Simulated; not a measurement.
Problem. Method: scalar-relativistic Kohn-Sham, LB94 model potential, spin-polarised, spherical densities, finite nucleus; open shells are filled with parallel spins first (spin-orbit coupling, left out, can overturn this in heavy ions); Fermi nuclear charge, rms radius of each element as measured or else 0.836 A^(1/3) + 0.57 fm; computed with a radial shooting solver on a logarithmic mesh with Libxc functionals. Response by self-consistent Sternheimer equations with the Hartree and adiabatic LDA kernel, the relativistic mass of each level held fixed and spin-orbit coupling left out. For heavy and open-shell atoms this level of theory can miss by tens of per cent. Rank Cm+, Db3+, Bk, Lu, As+ (NIST ground configurations) by static dipole polarisability, largest first.

Solution. Bk 91.98, Lu 87.91, Cm+ 53.60, As+ 15.55, Db3+ 9.251 bohr^3.

Time and hardware: 5 timed runs behind this took 0.73 to 3.1 s of wall time each (median 1.9 s), on one thread (processor not recorded).
